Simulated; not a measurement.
A set of 12 reactions (hydrolysis), with CCSD(T)/CBS values in kJ/mol:

```json
{"reaction": "`N[Si@H](F)S[Si@@H](N)Cl` + H₂O → `N[SiH](O)Cl` + `N[SiH](F)S`", "ΔE": "-42.2"}
{"reaction": "`[OH][GeH]([GeH3])[GeH3]` + H₂O → `[OH][GeH]([OH])[GeH3]` + GeH₄", "ΔE": "-3.4"}
{"reaction": "`[NH]=[Mo](=[NH])([Cl])[Cl]` + H₂O → `[NH]=[Mo](=[NH])([OH])[Cl]` + HCl", "ΔE": "48.1"}
{"reaction": "`C[NH][Ge]([O]C)([O]C)[O]C` + H₂O → `C[O][Ge]([OH])([O]C)[O]C` + CH₃NH₂", "ΔE": "-15.8"}
{"reaction": "`C=C(F)C(=C)F` + H₂O → `C=C(O)C(=C)F` + H–F", "ΔE": "-15.6"}
{"reaction": "`[CH3][SnH]([F])[SH]` + H₂O → `[CH3][SnH]([OH])[F]` + H₂S", "ΔE": "39.7"}
{"reaction": "`[F][Ge][Cl]` + H₂O → `[OH][Ge][Cl]` + H–F", "ΔE": "17.4"}
{"reaction": "`C=C(C)F` + H₂O → `C=C(C)O` + H–F", "ΔE": "-12.0"}
{"reaction": "`C[SiH2]C(C)=S` + H₂O → `CC(O)=S` + `C[SiH3]`", "ΔE": "5.1"}
{"reaction": "`[CH3][In]([NH2])[Cl]` + H₂O → `[CH3][In]([NH2])[OH]` + HCl", "ΔE": "97.9"}
{"reaction": "`O=CO[SiH2][SiH2]O` + H₂O → `O[SiH2][SiH2]O` + `O=CO`", "ΔE": "15.4"}
{"reaction": "`NC[SiH](N)O` + H₂O → `NC[SiH](O)O` + NH₃", "ΔE": "-42.7"}
```

Gas-phase electronic energies from the program, PBE0-D4/def2-TZVP geometries. CBS: MP2 limit from def2 TZ/QZ plus the TZ coupled-cluster correction, frozen cores. This one scheme is used for every species. DFT in def2-TZVPP. B3LYP here is the variant with VWN-RPA as its local correlation; programs differ in this. Elements past krypton have def2 core potentials. For Ge, In, Mo, Sn outer-core shells are correlated without core-valence functions, which leaves a few kJ/mol of doubt a bond. Scalar relativity is left out up to krypton. Each species was taken in one conformer, which may not be the lowest.

Problem. Give the mean, mean absolute and largest difference (level minus CCSD(T)/CBS, kJ/mol) for: PBE-D4, PBE0-D4, ωB97X-V, ωB97M-V, B2PLYP, PBE, r2SCAN, B3LYP, HF/def2-TZVPP, MP2/def2-TZVPP, SCS-MP2/def2-TZVPP, CCSD(T)/def2-TZVPP, HF/def2-QZVPP, MP2/CBS(def2). (Estimate.)

Solution. Computed: 
```tsv
level	mean	mean absolute	largest
PBE-D4	-1.4	5.5	-20.5
PBE0-D4	-0.1	4.8	-17.8
ωB97X-V	-4.7	7.2	-21.8
ωB97M-V	-2.9	5.6	-15.9
B2PLYP	-5.6	7.4	-19.3
PBE	-4.5	7.1	-27.9
r2SCAN	-4.9	7.6	-26.9
B3LYP	-7.0	11.0	-27.8
HF/def2-TZVPP	-7.8	15.2	-31.0
MP2/def2-TZVPP	-1.3	3.5	12.9
SCS-MP2/def2-TZVPP	-3.8	4.8	-11.8
CCSD(T)/def2-TZVPP	-3.3	3.4	-7.1
HF/def2-QZVPP	-7.6	15.4	-30.0
MP2/CBS(def2)	2.1	4.6	19.1
```

The largest T1 diagnostic in the set is 0.021, for `[NH]=[Mo](=[NH])([OH])[Cl]` (customary mark 0.02).

CCSD(T)/CBS is a level of theory with its own doubt, and the functionals carry their triple-zeta basis error, so these figures describe this set and don't rank the functionals.

Wall-clock times of runs on species here (2 to 22 atoms): PBE-D4/def2-TZVPP single point (34 runs), 0.2 to 15 s each on 2 to 6 threads, plus one NVIDIA H100 GPU for 4 of the runs; wB97X-V/def2-TZVPP single point (34 runs), 0.4 to 42 s each on 2 to 6 threads, plus one NVIDIA H100 GPU for 4 of the runs; MP2/def2-QZVPP single point (25 runs), 3.3 to 34 s each on 2 to 6 threads, plus one NVIDIA H100 GPU for 6 of the runs; PBE0-D4/def2-TZVP vibrational analysis (25 runs), 0.8 s to 3.2 min each on 2 to 4 threads. They ran on various AMD EPYC, Arm Neoverse and Intel Xeon processors (where recorded). Some hosts and some GPUs were shared, so the times are rough. The program was a development build.
